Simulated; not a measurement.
Values are calculated unless marked as measured or tabulated.
All-electron atom: Fr3+ in [Hg] 6p4 (the NIST ground configuration). Code: a radial shooting solver on a logarithmic mesh with Libxc functionals. Model: scalar-relativistic Kohn-Sham, BLYP, spin-polarised, spherical densities, point nucleus; open shells are filled with parallel spins first (spin-orbit coupling, left out, can overturn this in heavy ions).

Normalised radial functions P(r) = r R(r), r in bohr:

```
   r/bohr * 5d up (the largest magnitude, 1.11, reaches the edge; | marks zero)
 0.001636                             *
   0.0022                             *
 0.002957                             *
 0.003976                             *
 0.005345                             *
 0.007187                             *
 0.009662                             *
  0.01299                             *
  0.01747                             |*
  0.02348                             |*
  0.03182                             |  *
  0.04279                             |    *
  0.05753                             |      *
  0.07734                             |         *
    0.104                             |         *
   0.1398                             |    *
    0.188                         *   |
   0.2527                *            |
   0.3398               *             |
   0.4568                           * |
   0.6142                             |               *
   0.8257                             |                          *
    1.119                             |                        *
    1.505                             |              *
    2.023                             |     *
     2.72                             |*
    3.656                             *
    4.916                             *
    6.609                             *
```

5d up: eigenvalue -85.166 eV, 2 radial nodes at r = 0.169, 0.470 bohr, <r> = 1.03 bohr, 90 % of the charge inside 1.52 bohr.

The calculation behind this took 0.44 s of wall time on one thread (processor not recorded).
